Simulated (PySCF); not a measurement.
Positional isomers: styrene trifluoromethyl. Gas-phase values, no solvent. One relaxed conformer stands for each flexible species; it need not be the lowest. Strings in code marks are SMILES.

The numbers are results of PBE0-D3(BJ)/def2-TZVP // PBE0-D3(BJ)/def2-SVP run with PySCF, not measurements. Delta-SCF ions had no search for a lower state. Excitations are Tamm–Dancoff values on a coarser integration grid. The basis has no diffuse functions, so Rydberg states are missing or too high.

| species | S1 oscillator strength | LUMO (eV) | HOMO–LUMO gap (eV) | vertical ionisation energy (Delta-SCF) (eV) | S1 excitation (TDA) (eV) |
|---|---|---|---|---|---|
| `c1cc(C(F)(F)F)ccc1C=C` (C–C–C–C torsion 179°) | 0.031 | [?] | [?] | 8.70 | [?] |
| `C=Cc1cccc(C(F)(F)F)c1` (C–C–C–C torsion 180°) | 0.010 | -1.53 | 5.45 | 8.66 | 4.86 |
| `c1(C(F)(F)F)ccccc1C=C` (C–C–C–C torsion 27°) | 0.021 | [?] | 5.56 | 8.71 | 4.95 |
| `FC(F)(F)/C=C\c1ccccc1` (C–C–C–C torsion 152°) | 0.008 | [?] | 5.48 | 8.77 | 4.89 |

Some entries are withheld; supply them.


- `c1cc(C(F)(F)F)ccc1C=C` (C–C–C–C torsion 179°), LUMO (eV): -1.67
- `c1cc(C(F)(F)F)ccc1C=C` (C–C–C–C torsion 179°), HOMO–LUMO gap (eV): 5.36
- `c1cc(C(F)(F)F)ccc1C=C` (C–C–C–C torsion 179°), S1 excitation (TDA) (eV): 4.90
- `c1(C(F)(F)F)ccccc1C=C` (C–C–C–C torsion 27°), LUMO (eV): -1.47
- `FC(F)(F)/C=C\c1ccccc1` (C–C–C–C torsion 152°), LUMO (eV): -1.62
